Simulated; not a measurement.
Which is lower?

The two ends of one reaction step of C$_{2}$H$_{8}$NZn, doublet (PBE0-D4/def2-TZVP).

A:

```tsv
atom	x (Å)	y (Å)	z (Å)
H1	0.7124	0.7920	-0.7285
C2	0.4198	-0.2630	-0.7453
Zn3	-0.7172	-0.6635	0.7793
C4	-1.8533	-1.0627	2.3032
N5	2.0720	2.3127	-2.0816
H6	1.3290	-0.8705	-0.7296
H7	-0.1001	-0.4588	-1.6873
H8	-1.6993	-2.0873	2.6524
H9	-2.9102	-0.9529	2.0458
H10	-1.6414	-0.3896	3.1383
H11	2.8401	1.6333	-2.0360
H12	1.5482	2.0102	-2.9108
```

B:

H1  (0.911, 1.462, -1.549)
C2  (0.505, -1.753, -1.365)
Zn3  (-0.212, -0.617, 0.031)
C4  (-1.239, -0.053, 1.609)
N5  (0.826, 1.378, -0.543)
H6  (1.210, -1.424, -2.132)
H7  (0.264, -2.808, -1.493)
H8  (-1.788, -0.875, 2.074)
H9  (-1.970, 0.719, 1.346)
H10  (-0.581, 0.373, 2.374)
H11  (1.760, 1.418, -0.153)
H12  (0.313, 2.180, -0.198)
(Å)

Program: an electronic-structure code. Basis: def2-TZVPP. Cores are frozen in the correlated methods; orbitals are unrestricted. The 3s and 3p shells of Cu and Zn are frozen; filled d shells are correlated. B3LYP uses VWN-RPA correlation.

Question: Which structure is lower at CCSD(T), and by how much? (Judge from chemistry; the value comes from the calculation.)

Answer: The calculation gives: B, by 16.38 kcal/mol (electronic energy, against the other). By their contacts, A is a complex of C₂H₆Zn ([CH3][Zn][CH3]) + NH₂ and B is C₂H₈NZn ([CH2][Zn]([CH3])[NH3]).

All methods give the same order:

| method | E(B) − E(A) (kcal/mol) |
| --- | --- |
| SPW92 | -21.49 |
| PBE-D4 | -15.75 |
| BLYP-D4 | -14.07 |
| r2SCAN-D4 | -17.37 |
| B97M-V | -14.97 |
| PBE0-D4 | -16.50 |
| B3LYP-D4 | -15.24 |
| r2SCAN0-D4 | -17.44 |
| BHLYP-D4 | -15.73 |
| CAM-B3LYP-D4 | -16.72 |
| wB97X-V | -16.53 |
| wB97M-V | -16.89 |
| B2PLYP | -15.19 |
| PBE-QIDH | -17.19 |
| RPA on PBE | -14.83 |
| HF | -11.77 |
| MP2 | -17.73 |
| CCSD | -16.10 |
| CCSD(T) | -16.38 |

No T1 diagnostic of these runs exceeds 0.013. ⟨S²⟩ of the unrestricted Hartree–Fock references: 0.76 (a pure state has 0.75).

Labels in which every atom is bracketed show which atoms are joined, not bond orders.

For scale, one of the runs: CCSD(T)/def2-TZVPP, 269 basis functions, launched by `dft run in.yaml --threads 4 --pin off --events-out ev --progress --plain --max-ram 66560MiB --backend cuda --devices 0, --max-vram 37GiB`. Time: 21 s of wall clock on 4 CPU threads of an AMD EPYC 7R13 and a share of one NVIDIA H100; the host was shared. Peak host memory: 0.88 GiB.
